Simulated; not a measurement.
`BCBF` + `C#CC` → `BCBCC#C` + H–F  (formal exchange of groups at a B–F bond)

Isolated molecules relaxed with PBE0-D4/def2-TZVP; ΔE leaves out vibrations. CCSD(T)/CBS adds triple-zeta CCSD(T) − MP2 to the extrapolated MP2 energy (def2 sets, frozen cores). This one scheme is used for every species. Functionals use def2-TZVPP. One conformer a species, not always the lowest.

`BCBF`:

Cartesian coordinates in Å:
```
B -1.057 -0.496 0.605
C 0.425 -0.071 0.454
B 0.651 0.516 -0.971
F 1.392 -0.146 -1.848
H -1.924 0.328 0.560
H -1.363 -1.645 0.741
H 0.551 0.811 1.103
H 1.149 -0.851 0.694
H 0.178 1.555 -1.339
```

`C#CC`:

```xyz
7

C    -1.564   -0.508    0.430
C    -0.460   -0.150    0.126
C     0.873    0.284   -0.240
H    -2.543   -0.827    0.699
H     1.613   -0.482    0.005
H     0.937    0.485   -1.312
H     1.145    1.198    0.292
```

`BCBCC#C`:

Z-matrix (Å, degrees):
```
B
C 1 1.804
C 1 1.687 2 117.6
H 1 1.207 2 94.4 3 110.7
H 1 1.201 2 103.8 3 -130.0
C 2 1.237 1 92.9 3 23.6
H 2 1.070 1 119.2 3 -155.4
B 3 1.497 1 90.6 2 -56.1
H 3 1.089 1 107.3 2 65.4
H 3 1.089 1 105.7 2 -175.2
C 6 1.419 2 162.1 1 1.5
H 8 1.195 3 125.0 1 -85.9
H 11 1.091 6 112.7 2 -105.6
H 11 1.089 6 113.2 2 126.3
```

H–F:

```xyz
2

F    -0.366   -0.219    0.172
H     0.366    0.219   -0.172
```

```csv
species,B97M-V energy (Eh)
`BCBF`,-190.75335
`C#CC`,-116.70048
`BCBCC#C`,-206.94945
H–F,-100.45017
```

Q: Work out ΔE.

A: ΔE = (-206.94945) + (-100.45017) − (-190.75335) − (-116.70048) = 0.05421 Eh = +34.0 kcal/mol. CCSD(T)/CBS gives +33.6 kcal/mol.

Q: What do rigid-rotor, harmonic-oscillator terms from PBE0-D4/def2-TZVP frequencies (298.15 K, 1 bar) make of the CCSD(T)/CBS value? (Best estimate.)

A: Computed: ΔZPE = -0.3 kcal/mol, ΔH = +33.2 kcal/mol, ΔS = -49 J/(mol·K), ΔG = +36.6 kcal/mol.

Largest T1 diagnostic among the species: 0.016.

From r2SCAN to r2SCAN0 (25 % exact exchange), in def2-TZVPP and without D4, ΔE moves by +1.9 kcal/mol. Leaving LDA and LC-ωPBE aside and taking each functional with its dispersion term where it has one, the values, not all of them listed here, spread over 18.9 kcal/mol, from revPBE-D4 to BHLYP-D4. LDA lies −9.9 kcal/mol from PBE without D4.

Wall times of runs on species here (2 to 14 atoms): revPBE-D4/def2-TZVPP single point (4 runs), 0.15 to 2.6 s each; BHLYP-D4/def2-TZVPP single point (4 runs), 0.2 to 3.9 s each; PBE0-D4/def2-TZVPP single point (4 runs), 0.15 to 3.5 s each; B97M-V/def2-TZVPP single point (4 runs), 0.45 to 12 s each; PBE0-D4/def2-TZVP relaxation (4 runs), 0.76 to 66 s each; PBE0-D4/def2-TZVP vibrational analysis (4 runs), 1.2 s to 4.3 min each. They ran on 2 to 4 threads of Arm Neoverse V1 or Arm Neoverse V2 (where recorded). Some hosts were shared, and the program was a development build.
